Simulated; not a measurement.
Reactions of CH8ClNSi2 (`C[SiH2]N[SiH2]Cl`).

Computed with an electronic-structure code on PBE0-D4/def2-TZVP structures; ΔE is electronic, products minus reactants. CCSD(T)/CBS is the MP2 limit (def2-TZVPP, def2-QZVPP) plus CCSD(T) − MP2 in def2-TZVPP, frozen cores. This one scheme is used for every species. Open shells (•) are unrestricted, without spin–orbit coupling. For As, Ge outer-core shells are correlated without core-valence functions, which leaves a few kJ/mol of doubt a bond. Scalar relativity is left out up to krypton. Each species was taken in one conformer, which may not be the lowest.

Question: Order these by ΔE at CCSD(T)/CBS, lowest first. (Best estimate.)
A. `C[SiH2]N[SiH2]Cl` + `CB[SiH2]O` → `O[SiH2][SiH2]Cl` + `CBN[SiH2]C`
B. `C[SiH2]N[SiH2]Cl` + H₂S → `S[SiH2]Cl` + `C[SiH2]N`
C. `C[SiH2]N[SiH2]Cl` → `CN[SiH2]Cl` + `[SiH2]`
D. `C[SiH2]N[SiH2]Cl` + `[NH2][GeH2][Cl]` → `Cl[SiH2][NH][GeH2][Cl]` + `C[SiH2]N`
E. `C[SiH2]N[SiH2]Cl` + `[SiH3]C[AsH2]` → `C[AsH]C[SiH3]` + `[SiH3]N[SiH2]Cl`
F. `C[SiH2]N[SiH2]Cl` → `[CH3]`• + `[SiH2]N[SiH2]Cl`•
G. `C[SiH2]N[SiH2]Cl` + H₂ → `[SiH3]N[SiH2]Cl` + CH₄

Answer: A (-19.1 kcal/mol), G (-4.6 kcal/mol), D (+1.7 kcal/mol), B (+4.1 kcal/mol), E (+8.1 kcal/mol), C (+89.8 kcal/mol), F (+95.5 kcal/mol).

Largest T1 diagnostic: 0.014, for `[SiH2]`.

Wall times of runs on species here: PBE0-D4/def2-TZVP vibrational analysis (17 runs), 0.15 s to 4.1 min each. They ran on 2 to 4 threads of various AMD EPYC, Arm Neoverse and Intel Xeon processors (where recorded). Some shared hosts; development build.
